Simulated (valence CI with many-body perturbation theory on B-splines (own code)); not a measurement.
**Mc¹⁰¹⁺: calculated level list**

Computed by valence CI with perturbative core correlation (CI+MBPT): four valence electrons over a frozen Dirac-Fock core [Ne], radial functions for each j: 11 s, 11 p, 9 d, 7 f, 5 g, 2 h, 1 i, with the one-electron correlation potential Σ1 (screened to all orders), the two-electron term Σ2, the three-electron term Σ3, Breit, model QED; selected single and double excitations, second order for the rest (own B-spline code, finite nucleus).

No measured spectrum was set against this ion. As an estimate, large intervals hold to a few tenths of a per cent, small ones and those within an open d or f shell to about a per cent. The start configuration was taken from a lighter ion of the sequence.

Levels 46 to 79 of 79, with energies above the lowest level, (3s^2 3p1/2^2) J=0. "Leading %" is the weight of the configuration and term that name the level; weights of strongly mixed levels are sums over their largest components and can fall short. In the jj column 3d3/2^4 stands for four electrons in 3d with j = 3/2. Lifetimes count E1, E2, E3, M1 and M2 decay at the calculated energies, and are blank where another channel may lead or the interval is too uncertain; long ones can be off by a factor of two.

```tsv
No.	Configuration	Term	J	E (× 10³ cm⁻¹)	Leading %	Lifetime	Second component	Leading jj
46	3s3p3d²	⁵G°	2	64881	28	96.2 fs	22 % 3s3p3d² ³F°	3s 3p1/2 3d3/2^2 (65 %)
47	3s²3p3d	³D°	3	64932	68	137 fs	29 % 3s²3p3d ¹F°	3s^2 3p3/2 3d5/2 (99 %)
48	3s²3p3d	¹P°	1	65104	60	182 fs	28 % 3s²3p3d ³P°	3s^2 3p3/2 3d5/2 (99 %)
49	3p³3d	³P°	0	65161	46	36.9 fs	16 % 3p³3d ⁵D°	3p1/2^2 3p3/2 3d3/2 (70 %)
50	3p³3d	³F°	3	65204	12	62.3 fs	11 % 3s3p3d² ³G°	3s 3p1/2 3d3/2^2 (56 %)
51	3s3p3d²	⁵G°	2	65222	22	10.1 fs	13 % 3p³3d ³D°	3p1/2^2 3p3/2 3d3/2 (50 %)
52	3p³3d	³D°	1	65267	29	16.6 fs	23 % 3p³3d ³P°	3p1/2^2 3p3/2 3d3/2 (84 %)
53	3p³3d	³F°	3	65454	15	4.36 fs	12 % 3p³3d ³G°	3p1/2^2 3p3/2 3d3/2 (55 %)
54	3s3p3d²	³P°	0	65898	39	2.88 fs	29 % 3s3p3d² ⁵D°	3s 3p1/2 3d3/2^2 (71 %)
55	3s3p3d²	³D°	1	65901	33	3.64 fs	19 % 3s3p3d² ⁵F°	3s 3p1/2 3d3/2^2 (99 %)
56	3s3p3d²	³D°	1	66011	25	2.71 fs	14 % 3s3p3d² ³P°	3s 3p1/2 3d3/2^2 (86 %)
57	3s3p3d²	³D°	2	66073	25	2.10 fs	12 % 3s3p3d² ⁵F°	3s 3p1/2 3d3/2^2 (85 %)
58	3s3p²3d	⁵D	4	66712	46	674 fs	34 % 3s3p²3d ⁵F	3s 3p1/2 3p3/2 3d5/2 (99 %)
59	3s3p²3d	³P	2	67012	34	34.4 fs	17 % 3s3p²3d ⁵P	3s 3p1/2 3p3/2 3d5/2 (97 %)
60	3s3p²3d	³G	5	67018	65	12.1 ps	35 % 3s3p²3d ⁵F	3s 3p1/2 3p3/2 3d5/2 (100 %)
61	3s3p²3d	⁵P	3	67139	36	147 fs	32 % 3s3p²3d ³F	3s 3p1/2 3p3/2 3d5/2 (99 %)
62	3s3p²3d	³D	3	67280	59	35.2 fs	14 % 3s3p²3d ³F	3s 3p1/2 3p3/2 3d5/2 (97 %)
63	3s3p²3d	³P	1	67345	31	130 fs	28 % 3s3p²3d ³D	3s 3p1/2 3p3/2 3d5/2 (100 %)
64	3s3p²3d	³F	4	67356	44	59.1 fs	30 % 3s3p²3d ¹G	3s 3p1/2 3p3/2 3d5/2 (97 %)
65	3s3p²3d	¹D	2	67413	34	27.2 fs	16 % 3s3p²3d ³P	3s 3p1/2 3p3/2 3d5/2 (98 %)
66	3s3p²3d	³D	3	67490	38	7.33 fs	14 % 3s3p²3d ¹F	3s 3p1/2 3p3/2 3d5/2 (86 %)
67	3s3p²3d	³F	4	67505	55	12.3 fs	21 % 3s3p²3d ³G	3s 3p1/2 3p3/2 3d5/2 (85 %)
68	3s3p²3d	³P	1	67551	27	15.5 fs	17 % 3s3p²3d ¹P	3s 3p1/2 3p3/2 3d5/2 (86 %)
69	3s3p²3d	¹D	2	67726	15	22.6 fs	14 % 3s3p²3d ³P	3s 3p1/2 3p3/2 3d5/2 (76 %)
70	3s3p²3d	¹F	3	67745	33	6.31 fs	20 % 3s3p²3d ³F	3s 3p1/2 3p3/2 3d5/2 (84 %)
71	3s3p²3d	³D	1	67746	26	39.9 fs	25 % 3s3p²3d ¹P	3s 3p1/2 3p3/2 3d5/2 (93 %)
72	3s3p²3d	³P	0	67766	55	82.7 fs	41 % 3s3p²3d ¹S	3s 3p1/2 3p3/2 3d5/2 (98 %)
73	3s3p²3d	³D	2	67889	32	4.02 fs	27 % 3s3p²3d ³P	3s 3p1/2 3p3/2 3d5/2 (99 %)
74	3p²3d²	³F	2	68284	41	853 fs	20 % 3p²3d² ⁵G	3p1/2^2 3d3/2^2 (99 %)
75	3s²3d²	³F	3	68290	66	2.56 fs	11 % 3s3p²3d ³F	3s^2 3d3/2 3d5/2 (66 %)
76	3s²3d²	¹G	4	68394	64	3.04 fs	18 % 3s²3d² ³F	3s^2 3d3/2 3d5/2 (82 %)
77	3s²3d²	³P	2	68414	36	2.58 fs	18 % 3s²3d² ¹D	3s^2 3d3/2 3d5/2 (72 %)
78	3s²3d²	³P	1	68487	79	2.72 fs	8 % 3s3p²3d ³P	3s^2 3d3/2 3d5/2 (79 %)
79	3p²3d²	³P	0	68673	59	1.06 ps	23 % 3p²3d² ⁵D	3p1/2^2 3d3/2^2 (99 %)
```

The run behind this took 3.2 min (wall time) on one thread of Arm Neoverse V2. The host was shared with other jobs.
